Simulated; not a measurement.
Reactions of Cl3HOZr (`[OH][Zr]([Cl])([Cl])[Cl]`).

Computed with an electronic-structure code on PBE0-D4/def2-TZVP structures; ΔE is electronic, products minus reactants. CCSD(T)/CBS adds triple-zeta CCSD(T) − MP2 to the extrapolated MP2 energy (def2 sets, frozen cores). This one scheme is used for every species. DFT in def2-TZVPP. B3LYP here is the variant with VWN-RPA as its local correlation; programs differ in this. def2 core potentials past Kr. For Ga, I, In, Mo, Zr outer-core shells are correlated without core-valence functions, which leaves a few kJ/mol of doubt a bond. Scalar relativity is left out up to krypton. One conformer a species, not always the lowest.

```tsv
reaction	PBE-D4 (kcal/mol)	MP2/CBS(def2) (kcal/mol)	B3LYP-D4 (kcal/mol)	CCSD(T)/CBS(def2) (kcal/mol)
`[OH][Zr]([Cl])([Cl])[Cl]` + `CNBCl` → `C[NH][Zr]([Cl])([Cl])[Cl]` + `OBCl`	14.1	14.0	14.5	14.3
`[OH][Zr]([Cl])([Cl])[Cl]` + `ClB(Cl)I` → `[Cl][Zr]([Cl])([Cl])[I]` + `OB(Cl)Cl`	-20.1	-21.8	-21.4	-21.3
`[OH][Zr]([Cl])([Cl])[Cl]` + `BC#C` → `C#[C][Zr]([Cl])([Cl])[Cl]` + `BO`	6.3	5.6	6.7	5.7
`[OH][Zr]([Cl])([Cl])[Cl]` + `[CH3][Ga]([CH3])[NH2]` → `[CH3][Zr]([Cl])([Cl])[Cl]` + `[CH3][Ga]([NH2])[OH]`	25.4	25.1	25.4	24.9
`[OH][Zr]([Cl])([Cl])[Cl]` + `OC[SiH](O)[SiH3]` → `[OH][Zr]([OH])([Cl])[Cl]` + `O[SiH]([SiH3])CCl`	-2.8	-5.9	-4.0	-5.0
`[OH][Zr]([Cl])([Cl])[Cl]` + `[NH2][Mo]([F])(=[S])=[S]` → `[NH2][Zr]([Cl])([Cl])[Cl]` + `[OH][Mo]([F])(=[S])=[S]`	12.0	14.8	13.0	14.0
`[OH][Zr]([Cl])([Cl])[Cl]` + `CC(C)[NH][InH][Cl]` → `CC(C)[NH][Zr]([Cl])([Cl])[Cl]` + `[OH][InH][Cl]`	7.7	8.6	8.3	9.0
`[OH][Zr]([Cl])([Cl])[Cl]` + `CC(C)N` → `CC(C)[NH][Zr]([Cl])([Cl])[Cl]` + H₂O	12.0	9.9	12.6	11.1
`[OH][Zr]([Cl])([Cl])[Cl]` + `CI` → `[OH][Zr]([Cl])([Cl])[I]` + `CCl`	7.1	6.3	7.7	7.4
`[OH][Zr]([Cl])([Cl])[Cl]` + `N[Si]1(F)CO[SiH2]1` → `[NH2][Zr]([OH])([Cl])[Cl]` + `F[Si]1(Cl)CO[SiH2]1`	10.8	12.1	11.8	12.0
```

Largest T1 diagnostic: 0.025, for `[OH][Mo]([F])(=[S])=[S]`.

Wall-clock times of runs on species here (3 to 16 atoms): PBE0-D4/def2-TZVPP single point (30 runs), 0.2 to 17 s each on 2 to 4 threads, plus one NVIDIA H100 GPU for 4 of the runs; PBE0-D4/def2-TZVP vibrational analysis (25 runs), 0.8 s to 5.7 min each on 2 to 4 threads, plus one NVIDIA H100 GPU for 3 of the runs. They ran on various AMD EPYC, Arm Neoverse and Intel Xeon processors (where recorded). Some hosts and some GPUs were shared, and the program was a development build.
